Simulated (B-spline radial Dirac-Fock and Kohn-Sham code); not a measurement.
**Energy-loss ionisation edge L2 of Ca**

System: the Ca atom, configuration [Ar] 4s2. The computed values come from an atomic code on a B-spline grid: the first Born approximation with generalised oscillator strengths from a Dirac-Hartree-Slater potential (longitudinal and transverse terms; continuum final states only, so no white lines or fine structure). The edge is taken at 349.7 eV (tabulated value).

Edge shape dσ/dE in barn per eV:

```csv
E − edge (eV),"200 kV, 5 mrad","300 kV, 5 mrad","300 kV, 10 mrad"
1,35.8,35.7,46.0
3,36.4,36.2,46.7
6,36.5,36.4,47.0
10,36.0,35.9,46.5
15,34.6,34.6,44.9
20,32.8,32.9,42.8
30,29.7,29.8,39.0
40,27.2,27.4,36.1
50,25.1,25.4,33.6
65,22.0,22.4,29.8
80,19.3,19.7,26.4
100,16.3,16.7,22.7
125,13.3,13.7,18.9
150,10.9,11.3,15.7
200,7.45,7.88,11.2
250,5.20,5.58,8.06
300,3.71,4.03,5.93
```

For the first setting the maximum lies 6 eV above the edge. The intensity 300 eV above the edge is 10 % of the maximum.
